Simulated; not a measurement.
Consider the ligand exchange at the Si–C bond: `C=C([SiH3])C=S` + `O[SiH](Br)O[SiH3]` → `[SiH3]O[SiH](Br)O[SiH3]` + `C=CC=S`.

Isolated molecules relaxed with PBE0-D4/def2-TZVP; ΔE leaves out vibrations. CCSD(T)/CBS is the MP2 limit (def2-TZVPP, def2-QZVPP) plus CCSD(T) − MP2 in def2-TZVPP, frozen cores. DFT in def2-TZVPP. B3LYP here is the variant with VWN-RPA as its local correlation; programs differ in this. For Br outer-core shells are correlated without core-valence functions, which leaves a few kJ/mol of doubt a bond. Scalar relativity is left out up to krypton. Each species was taken in one conformer, which may not be the lowest.

```tsv
level	ΔE (kJ/mol)	difference from CCSD(T)/CBS
PBE-D4	-107.5	12.9
r2SCAN-D4	-120.9	-0.5
PBE0-D4	-113.6	6.8
ωB97X-V	-118.8	1.6
ωB97M-V	-117.7	2.7
r2SCAN	-120.6	-0.2
PBE0	-113.5	6.9
B3LYP	-126.1	-5.7
MP2/def2-TZVPP	-118.5	1.9
SCS-MP2/def2-TZVPP	-124.3	-3.9
CCSD(T)/def2-TZVPP	-119.7	0.7
HF/def2-QZVPP	-148.2	-27.8
MP2/def2-QZVPP	-119.8	0.6
SCS-MP2/def2-QZVPP	-125.4	-5.0
HF/CBS(def2)	-148.5	-28.1
CCSD/CBS(def2)	-124.7	-4.3
CCSD(T)/CBS	-120.4	0
```

Largest T1 diagnostic among the species: 0.016.

In def2-TZVPP, CCSD(T) changes the Hartree–Fock value by +25.9 kJ/mol (the triples alone add +4.3 kJ/mol) and MP2 changes it by +27.1 kJ/mol. From PBE to PBE0 (25 % exact exchange), in def2-TZVPP and without D4, ΔE moves by −5.7 kJ/mol.

CCSD(T)/CBS has its own doubt, a few kJ/mol and more with outer-core shells, so smaller differences from it don't rank the levels.

Wall-clock times of runs on species here (8 to 13 atoms): PBE-D4/def2-TZVPP single point (4 runs), 1.9 to 3.2 s each on 2 to 4 threads, plus one NVIDIA H100 GPU for one of the runs; PBE0-D4/def2-TZVP vibrational analysis (2 runs), 96 s to 3 min each on 2 to 4 threads. They ran on various AMD EPYC and Arm Neoverse processors. The hosts and some GPUs were shared with other jobs. The program was a development build.
